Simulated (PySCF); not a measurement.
Isomers of C5H8FN.

All values: PBE0/def2-SVPD (PySCF) at GFN2-xTB geometries, gas phase, one conformer each. Core orbitals are frozen in the response; Δα² is half the sum of the squared differences of the principal polarisabilities.

(1) Rank by polarisability anisotropy Δα, highest first.
A. `[CH2:1]=[CH:2][C@@H:3]([F:4])/[CH:5]=[N:6]\[CH3:7]` with C1–C2–C3–F4 -14°, C2–C3–C5–N6 78°
B. `[F:1][C@H:2]1[CH2:3][CH2:4][CH:5]=[N:6][CH2:7]1` with F1–C2–C3–C4 180°, C2–C3–C4–C5 -45°, C3–C4–C5–N6 16°, C5–N6–C7–C2 15°
C. `[CH3:1][C:2]([CH3:3])([C:4]#[N:5])[CH2:6][F:7]` with C1–C2–C6–F7 61°
D. `[CH3:1][CH2:2][CH2:3][C@H:4]([F:5])[C:6]#[N:7]` with C1–C2–C3–C4 178°, C2–C3–C4–F5 -174°
E. `[CH3:1]/[N:2]=[C:3]([CH3:4])/[CH:5]=[CH:6]/[F:7]` with N2–C3–C5–C6 2°
F. `[CH2:1]=[N:2][C:3](=[CH2:4])[CH2:5][CH2:6][F:7]` with C1–N2–C3–C4 -51°, N2–C3–C5–C6 63°, C3–C5–C6–F7 -178°

(2) Rank by HOMO energy, lowest first.
A. `[CH3:1]/[N:2]=[C:3]([CH3:4])/[CH:5]=[CH:6]/[F:7]` with N2–C3–C5–C6 2°
B. `[CH3:1][CH2:2][CH2:3][C@H:4]([F:5])[C:6]#[N:7]` with C1–C2–C3–C4 178°, C2–C3–C4–F5 -174°
C. `[CH3:1][C:2]([CH3:3])([C:4]#[N:5])[CH2:6][F:7]` with C1–C2–C6–F7 61°

Results:

(1) E (5.81 Å³), A (5.09 Å³), F (4.00 Å³), B (2.94 Å³), D (2.48 Å³), C (1.88 Å³).

(2) B (-9.62 eV), C (-9.45 eV), A (-6.98 eV).

All values together:

```
            SMILES  μ (D)  HOMO (eV)  LUMO (eV)  α (Å³)  Δα (Å³)
    CCC[C@H](F)C#N   3.81      -9.62      -0.30    9.54     2.48
C=C[C@@H](F)/C=N\C   2.13      -7.06      -0.58   10.41     5.09
       C=NC(=C)CCF   2.88      -6.97      -1.23   10.54     4.00
    F[C@H]1CCC=NC1   2.40      -7.02      -0.20    9.47     2.94
      CC(C)(C#N)CF   2.43      -9.45       0.29    9.44     1.88
    C/N=C(C)/C=C/F   2.42      -6.98      -1.24   10.66     5.81
```

Conformers: `[CH3:1][CH2:2][CH2:3][C@H:4]([F:5])[C:6]#[N:7]` with C1–C2–C3–C4 178°, C2–C3–C4–F5 -174°; `[CH2:1]=[CH:2][C@@H:3]([F:4])/[CH:5]=[N:6]\[CH3:7]` with C1–C2–C3–F4 -14°, C2–C3–C5–N6 78°; `[CH2:1]=[N:2][C:3](=[CH2:4])[CH2:5][CH2:6][F:7]` with C1–N2–C3–C4 -51°, N2–C3–C5–C6 63°, C3–C5–C6–F7 -178°; `[F:1][C@H:2]1[CH2:3][CH2:4][CH:5]=[N:6][CH2:7]1` with F1–C2–C3–C4 180°, C2–C3–C4–C5 -45°, C3–C4–C5–N6 16°, C5–N6–C7–C2 15°; `[CH3:1][C:2]([CH3:3])([C:4]#[N:5])[CH2:6][F:7]` with C1–C2–C6–F7 61°; `[CH3:1]/[N:2]=[C:3]([CH3:4])/[CH:5]=[CH:6]/[F:7]` with N2–C3–C5–C6 2°.

Run times: 6 timed runs behind this (TDDFT PBE0/def2-SVPD; inputs of 15 atoms) took 22 to 89 s of wall time each (median 35 s), on one thread of various Arm Neoverse processors (where recorded). Some hosts were shared with other jobs.
